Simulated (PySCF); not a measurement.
Isomers of C8H5NO. Method: PBE0-D3(BJ)/def2-SVP geometry optimisation, gas phase (PySCF 2.14.0). One conformer each; no zero-point energy, no entropy. No frequencies were run at this level. Point groups hold within 0.08 Å.

Question: Rank from lowest to highest electronic energy at this level (kcal/mol).
A. `[N:1]#[C:2][c:3]1[cH:4][cH:5][c:6]([CH:7]=[O:8])[cH:9][cH:10]1` with C5–C6–C7–O8 1° (4-formylbenzonitrile)
B. `[N:1]#[C:2][C:3](=[O:4])[c:5]1[cH:6][cH:7][cH:8][cH:9][cH:10]1` with C2–C3–C5–C6 180°
C. `[N:1]#[C:2][c:3]1[cH:4][cH:5][cH:6][c:7]([CH:8]=[O:9])[cH:10]1` with C6–C7–C8–O9 180°

Answer: A (0.0), C (0.1), B (3.5).

Neighbours under 2.5 kcal/mol apart (N#Cc1ccc(C=O)cc1 and N#Cc1cccc(C=O)c1) can change places with a better method, another conformer or zero-point energy.

```
          SMILES      E (Eh)  E rel (kcal/mol)  dipole (D)  point group       A, B, C (MHz)
N#Cc1ccc(C=O)cc1  -437.00158               0.0        2.46           Cs  5036, 712.1, 623.9
N#Cc1cccc(C=O)c1  -437.00138               0.1        5.35           Cs  2287, 986.2, 689.1
N#CC(=O)c1ccccc1  -436.99608               3.5        4.81           Cs  2943, 973.8, 731.7
```

Timing: 3 timed runs behind this (PBE0-D3(BJ)/def2-SVP geometry optimisation; inputs of 15 atoms) needed 42 s to 1.8 min of wall time each, on one thread of Arm Neoverse N1 (where recorded). Some hosts were shared, so the times are rough.
